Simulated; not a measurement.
Reactions of `FC1CC1`.

Calculated with an electronic-structure code (gas phase, PBE0-D4/def2-TZVP geometries, no zero-point term in ΔE). CBS: MP2 limit from def2 TZ/QZ plus the TZ coupled-cluster correction, frozen cores. This one scheme is used for every species, atoms too. DFT in def2-TZVPP. No spin–orbit coupling; open shells (•) take unrestricted orbitals. Spin–orbit coupling would lower the free atoms: a little for C, F. One conformer a species, not always the lowest.

```
                                             reaction  PBE-D4 (eV)  ωB97M-V (eV)  ωB97X-V (eV)
`FC1CC1` + `[CH3][AlH2]` → `[CH3][AlH][CH]1CC1` + H–F        -0.85         -0.83         -0.77
                                 `FC1CC1` → `C/C=C\F`        -0.38         -0.36         -0.28
                `FC1CC1` + SiH₄ → `[SiH3]C1CC1` + H–F        -0.77         -0.77         -0.72
                                   `FC1CC1` → `C=CCF`        -0.17         -0.21         -0.13
                                 `FC1CC1` → `C=C(C)F`        -0.53         -0.53         -0.45
                          `FC1CC1` → 3 C• + F• + 5 H•        38.41         37.46         37.44
                          `FC1CC1` → `[CH]1CC1`• + F•         5.45          5.36          5.35
```

Task: Give the CCSD(T)/CBS values in the same order. (Estimate.)

Result: the program gave: -1.00, -0.44, -0.93, -0.31, -0.60, 37.24, 5.35 eV.

Largest T1 diagnostic: 0.012, for `[CH]1CC1`•.

Wall times of runs on species here (2 to 14 atoms): PBE0-D4/def2-TZVPP single point (10 runs), 0.15 to 3.8 s each; B97M-V/def2-TZVPP single point (8 runs), 0.45 to 10 s each; PBE0-D4/def2-TZVP relaxation (10 runs), 0.76 s to 2.4 min each; PBE0-D4/def2-TZVP vibrational analysis (8 runs), 1.2 s to 3.2 min each. They ran on 2 to 4 threads of various AMD EPYC and Arm Neoverse processors (where recorded). Some hosts were shared, and the program was a development build.
